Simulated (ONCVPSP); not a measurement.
# Transferability test, ONCV potential for uranium

| Quantity | Value |
| --- | --- |
| Element | uranium |
| Generator | ONCVPSP 4.0.1 |
| Type | optimised norm-conserving Vanderbilt (ONCV) |
| Functional | LDA (Perdew-Zunger) |
| Relativity | fully relativistic |
| Frozen core | [Xe] 4f14 5d10 |
| Valence charge | 14 |
| Reference configuration | 5f3 6s2 6p6 6d1 7s2 |
| Partial waves | 6s+7s: rc 2.30 bohr, ncon 3, nbas 8, qcut 4.5 1/bohr, 2 projectors; 6p: rc 3.10 bohr, ncon 3, nbas 6, qcut 4.2 1/bohr, 1 projector; 6d: rc 4.00 bohr, ncon 5, nbas 9, qcut 4.1 1/bohr, 2 projectors, debl 2.8 Ha; 5f: rc 1.90 bohr, ncon 3, nbas 8, qcut 9.7 1/bohr, 2 projectors, debl 0.5 Ha |
| Local potential | polynomial inside 1.90 bohr (lpopt 1, dvloc0 1 Ha) |
| Core correction | Teter function fitted to the true core (icmod 2), fcfact 0.7 |

Open shells are filled in proportion to 2j + 1.

Energies are relative to the spin-unpolarised reference configuration 5f3 6s2 6p6 6d1 7s2; without spin polarisation the order of configurations can differ from experiment. Not all tests gave a result: 1 of 4 tests not solved or not reliable.

```json
{"valence configuration": "5f3 6s2 6p6 6d1 7s1", "charge": "+1", "ΔE all-electron (eV)": "6.936", "error AE − PS (meV)": "-0.4"}
{"valence configuration": "5f3 6s2 6p6 6d1 7s0", "charge": "+2", "ΔE all-electron (eV)": "19.278", "error AE − PS (meV)": "-3.2"}
{"valence configuration": "5f3 6s2 6p6 6d1 7s1.5", "charge": "+0.5", "ΔE all-electron (eV)": "2.822", "error AE − PS (meV)": "-0.1"}
```

Levels in the configuration 5f3 6s2 6p6 6d1 7s1.5:

```tsv
level	all-electron (eV)	pseudo (eV)
5f j=7/2	-5.926	-5.931
5f j=5/2	-6.761	-6.766
6s j=1/2	-50.755	-50.760
6p j=3/2	-24.079	-24.077
6p j=1/2	-33.043	-33.044
6d j=5/2	-4.975	-4.973
6d j=3/2	-5.517	-5.515
7s j=1/2	-6.910	-6.910
```

The ONCVPSP run behind this needed 9.2 s of wall time on one thread (processor not recorded).
